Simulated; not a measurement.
Coupled-cluster diagnostics for the cluster As4⁺.

Geometry of the doublet (PBE-D4/def2-SVP):

```xyz
4

As   -0.548    0.214   -1.712
As   -1.328   -0.208    0.525
As    0.821   -0.986    1.277
As    1.055    0.981   -0.089
```

Correlated methods freeze 36 core orbitals; core or outer-core shells of As are correlated, in sets that lack core-valence functions. Another isomer (doublet) lies 0.75 eV lower at PBE0-D4/def2-TZVP; other spin states weren't run for this one.

Problem. Estimate the CCSD(T) correlation energy, the shares of MP2 and (T), T1 and the reference's ⟨S²⟩ for: charge 1, doublet, own geometry in def2-SVP; and the rough time on 4 threads of Arm Neoverse V1 on a shared host.

Solution. 
```
                          state     basis  correlation (eV)  MP2 share (%)  (T) share (%)     T1  ⟨S²⟩ (pure)  wall time            remarks
charge 1, doublet, own geometry  def2-SVP           -24.535           94.8            4.4  0.036  1.48 (0.75)       63 s  spin-contaminated
```
Customary marks for T1 are 0.02 (closed shells), 0.045 (open shells) and about 0.05 (3d metals). T1 exceeds 0.02 in 1 of 1 rows and 0.045 in 0; the higher it lies, the less the single-reference result can be trusted.
